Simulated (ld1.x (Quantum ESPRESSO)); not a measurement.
## Building the RRKJ potential for Ra (Z = 88) (PBE, non-relativistic).

Ra (Z = 88), norm-conserving RRKJ (Kleinman–Bylander form), made with ld1.x (Quantum ESPRESSO) 7.5 (PBE, non-relativistic). Core [Xe] 4f14 5d10, reference 6s2 6p6 6d0 7s2 7p0. Waves: 6s (bound): rc 3.35 bohr; 6p (bound): rc 3.25 bohr; 6d (bound, empty): rc 4.20 bohr. Local part: the d channel. Core correction: full core density, not smoothed (it rises at the typed radius of 2.70 bohr, so ld1.x skipped the fit).

Occupied shells without a wave of their own: 7s. They enter only through the test configuration that unscreens the potential, and ld1.x also counts them in the model core charge.

All-electron outer shells of the reference configuration (PBE, non-relativistic, ld1.x):

```json
{"shell": "5d", "level (eV)": "-76.71", "outermost node (bohr)": "0.46", "outermost maximum (bohr)": "0.88"}
{"shell": "6s", "level (eV)": "-28.48", "outermost node (bohr)": "0.96", "outermost maximum (bohr)": "1.71"}
{"shell": "6p", "level (eV)": "-17.19", "outermost node (bohr)": "1.02", "outermost maximum (bohr)": "1.89"}
{"shell": "7s", "level (eV)": "-2.99", "outermost node (bohr)": "2.24", "outermost maximum (bohr)": "4.58"}
{"shell": "6d", "level (eV)": "-2.62", "outermost node (bohr)": "1.20", "outermost maximum (bohr)": "2.68"}
{"shell": "7p", "level (eV)": "-1.33", "outermost node (bohr)": "2.61", "outermost maximum (bohr)": "5.67"}
```

Question: Does the generator finish with these settings?

Answer: No. ld1.x (Quantum ESPRESSO) 7.5 stopped with "run_pseudo: Errors in PS-KS equation": the pseudo-atom solver did not find the valence states with the expected number of nodes, which is the usual sign of a ghost state. Before that it printed "Warning: n=2, l=0 expected 1 nodes, found 2".

Run time: the calculation behind this lasted 0.49 s of wall time on one thread (processor not recorded).
